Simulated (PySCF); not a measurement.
## Structure elucidation problem

The spectra below were simulated for a compound C5H7ClO3Si.

¹H NMR (400 MHz, computed): δ 7.55 (m, 1H), 6.59 (m, 1H), 2.37 (br s, 2H), 0.18 (s, 3H).

¹³C{¹H} NMR (computed): δ 159.4 (C), 150.7 (CH), 136.4 (C), 118.5 (CH), 0.9 (CH3).

Computed data (PySCF 2.14): shieldings: GIAO PBE0/pcSseg-1, structure optimised with GFN2-xTB. Single conformer, no relativistic terms, no solvent model, rapidly exchanging positions averaged.

Referencing at the same level of theory: TMS for ¹H and ¹³C.

Task: Which candidate is it?
A. C=C(C)[C@@H]1O[Si@H](Cl)OC1=O
B. C[Si](O)(O)c1occc1Cl
C. C=C(C=O)[Si@H](Cl)OC(C)=O
D. O=C1OC=C([SiH2]CCl)CO1
E. CO/C=C(\Cl)[C@H]1OC(=O)[SiH2]1

Result: B. 

- Rings plus π bonds: 3 (1 ring in the answer).
- 5 carbon signals for 5 carbons: no two carbons are equivalent.
- Carbon types of the structure: 2 × C, 2 × CH, 1 × CH3, leaving 2 H on heteroatoms.
- δC 159.4: substituted aromatic carbon next to the ring oxygen.
- δC 150.7: aromatic CH next to the ring oxygen.
- δC 136.4: aromatic carbon bearing chlorine.
- δC 118.5: aromatic CH.
- δC 0.9: methyl carbon bonded to Si; an electropositive neighbour leaves it electron-rich and shielded.

The others: C=C(C=O)[Si@H](Cl)OC(C)=O would give 5 signals for carbon-bound and other non-exchanging H, not 3; O=C1OC=C([SiH2]CCl)CO1 would give 4 signals for carbon-bound and other non-exchanging H, not 3; CO/C=C(\Cl)[C@H]1OC(=O)[SiH2]1 would give 5 signals for carbon-bound and other non-exchanging H, not 3; C=C(C)[C@@H]1O[Si@H](Cl)OC1=O would give 5 signals for carbon-bound and other non-exchanging H, not 3.

The OH or NH signal is concentration- and solvent-dependent in practice; the value given is the gas-phase one. Carbons that carry Cl, above all several Cl atoms, come out too deshielded, partly because spin–orbit coupling is missing. Shifts are as computed. Against solution values, carbons near 30 ppm lie about +3 ppm off and those near 130 ppm about +5 ppm; carbons on Cl a further +6 ppm. Of 1211 compounds with measured shifts, 218 miss one by over three times the rms of a fit or turn the order of signals round; such compounds aren't used in these exercises. Multiplicities follow the n + 1 count of equivalent neighbours, as no J values were calculated; m marks all less simple cases, F and P coupling included.

Timing: 5 timed runs behind this (PBE0/pcSseg-1 NMR shielding; inputs of 17 atoms) took 54 to 84 s of wall time each (median 80 s), on one thread of Arm Neoverse N1 or Arm Neoverse V1. The hosts were shared, so the times are rough.
